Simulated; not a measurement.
**Worked example: the barrier**

An elementary step of CH$_{10}$N$_{2}$Si, singlet (SiNH₅ ([NH2][SiH3]) + CH₅N ([CH3][NH2]) → CH₇NSi ([CH3][NH][SiH3]) + NH₃; bonds formed: Si1–N7, N2–H6; bonds broken: Si1–N2, H6–N7). “Start” is the structure reached by relaxing down from the saddle towards the reactants; PBE0-D4/def2-TZVP structures. The saddle:

```json
{"atom": "Si1", "x (Å)": "-0.8005", "y (Å)": "0.0208", "z (Å)": "-0.9988"}
{"atom": "N2", "x (Å)": "-0.6534", "y (Å)": "-1.5910", "z (Å)": "0.0475"}
{"atom": "H3", "x (Å)": "0.3829", "y (Å)": "0.5779", "z (Å)": "-1.7371"}
{"atom": "H4", "x (Å)": "-2.0075", "y (Å)": "0.8562", "z (Å)": "-0.6980"}
{"atom": "H5", "x (Å)": "-1.3931", "y (Å)": "-0.7540", "z (Å)": "-2.1756"}
{"atom": "H6", "x (Å)": "-0.2658", "y (Å)": "-0.7998", "z (Å)": "0.8432"}
{"atom": "N7", "x (Å)": "0.0125", "y (Å)": "0.5822", "z (Å)": "0.7299"}
{"atom": "C8", "x (Å)": "1.4075", "y (Å)": "0.9707", "z (Å)": "0.7253"}
{"atom": "H9", "x (Å)": "-1.5375", "y (Å)": "-2.0549", "z (Å)": "0.2187"}
{"atom": "H10", "x (Å)": "0.0018", "y (Å)": "-2.2753", "z (Å)": "-0.3107"}
{"atom": "H11", "x (Å)": "-0.5498", "y (Å)": "1.2785", "z (Å)": "1.2026"}
{"atom": "H12", "x (Å)": "1.6099", "y (Å)": "1.8300", "z (Å)": "0.0701"}
{"atom": "H13", "x (Å)": "1.7696", "y (Å)": "1.2146", "z (Å)": "1.7296"}
{"atom": "H14", "x (Å)": "2.0231", "y (Å)": "0.1444", "z (Å)": "0.3532"}
```

Basis: def2-TZVPP and def2-QZVPP; cores frozen in the correlated methods.

Energies in eV:

| quantity | saddle | start |
| --- | --- | --- |
| Hartree–Fock, triple zeta (X = 3) | -12014.57202 | -12016.74419 |
| Hartree–Fock, quadruple zeta (X = 4) | -12015.02397 | -12017.21162 |
| MP2 correlation, X = 3 | -21.50465 | -20.71206 |
| MP2 correlation, X = 4 | -22.94227 | -22.14139 |
| CCSD(T) correlation, X = 3 | -23.66203 | -22.94809 |

Q: Work out the barrier at the basis limit: extrapolate Hartree–Fock as E(X) = E∞ + A exp(−7.88 √X) and the MP2 correlation as E(X) = E∞ + B X^−2.97 (the exponents that Neese and Valeev fitted for def2-TZVPP and QZVPP), then add CCSD(T) − MP2 in triple zeta.

A: Each step is linear, so take the differences first (saddle − start): Hartree–Fock 2.17217 (X = 3) and 2.18765 (X = 4); MP2 correlation -0.79259 and -0.80088; CCSD(T) correlation -0.71394.
Two points give E∞ = E(4) + w [E(4) − E(3)], with w = 1/(exp(7.88 (2 − √3)) − 1) = 0.1377 for Hartree–Fock and w = 1/((4/3)^2.97 − 1) = 0.7407 for the correlation.
Hartree–Fock: 2.18765 + 0.1377 × 0.01548 = 2.1898 eV.
MP2 correlation: -0.80088 + 0.7407 × (-0.00829) = -0.8070 eV.
CCSD(T) − MP2: -0.71394 − (-0.79259) = 0.0786 eV.
Sum: 2.1898 + (-0.8070) + 0.0786 = 1.4614 eV, or 33.70 kcal/mol. Plain CCSD(T) in triple zeta gives 1.4582 eV, so the larger basis shifts the result by 0.0032 eV.

No T1 diagnostic of these runs exceeds 0.010.

Labels in which every atom is bracketed show which atoms are joined, not bond orders.

For scale, one of the runs: CCSD(T)/def2-TZVPP, 275 basis functions, launched by `dft run in.yaml --threads 8 --pin off --events-out ev --progress --plain --max-ram 19148MiB`. The run took 110 s on 8 CPU threads of an Arm Neoverse V1 (shared host), with 7.5 GiB of host memory at its peak.
